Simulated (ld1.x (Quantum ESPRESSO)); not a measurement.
## Transferability test, TM potential for chromium (Cr)

* Element: Cr (Z = 24)
* Generator: ld1.x (Quantum ESPRESSO) 7.5
* Type: norm-conserving Troullier–Martins (Kleinman–Bylander form)
* Functional: LDA (PZ)
* Relativity: scalar-relativistic
* Frozen core: [Ne] 3s2
* Valence charge: 12
* Reference configuration: 3p6 3d5 4s1 4p0
* Partial waves: 4s (bound): rc 2.35 bohr; 3p (bound): rc 0.90 bohr; 3d (bound): rc 1.65 bohr
* Local potential: all-electron potential smoothed inside 1.90 bohr (lloc = -1)
* Core correction: none

Energies are relative to the spin-unpolarised reference configuration 3p6 3d5 4s1 4p0; without spin polarisation the order of configurations can differ from experiment. Spin-polarised rows fill each open shell by Hund’s rule, majority spin first.

| valence configuration | charge | ΔE all-electron (eV) | error AE − PS (meV) |
| --- | --- | --- | --- |
| 3p6 3d5 4s0 4p0 | +1 | 7.140 | -11 |
| 3p6 3d4 4s0 4p0 | +2 | 23.483 | +6.5 |
| 3p6 3d3 4s0 4p0 | +3 | 54.509 | +20 |
| 3p6 3d4 4s1 4p1 | 0 | 3.612 | -19 |
| 3p6 3d4 4s1 4p0 | +1 | 8.252 | +137 |
| 3p6 3d6 4s0 4p0 | 0 | 1.725 | -24 |
| 3p6 3d5 4s0 4p1 | 0 | 3.204 | -62 |
| 3p6 3d5 4s1 4p0 (spin-polarised) | 0 | -4.916 | +845 |
| 3p6 3d5 4s0 4p0 (spin-polarised) | +1 | 2.685 | +877 |

Levels in the configuration 3p6 3d5 4s0 4p0 (spin-polarised):

```json
{"level": "3p up", "all-electron (eV)": "-53.457", "pseudo (eV)": "-53.548"}
{"level": "3d up", "all-electron (eV)": "-11.090", "pseudo (eV)": "-11.152"}
{"level": "3p down", "all-electron (eV)": "-49.372", "pseudo (eV)": "-48.336"}
```

These tests converged, but a pseudo level misses the all-electron one widely, so the file describes the atom poorly there or has found another state: 3p6 3d3 4s0 4p0: empty 4s by 8.7 eV.

Cost: the calculation behind this needed 1.7 s of wall time on one thread (processor not recorded).
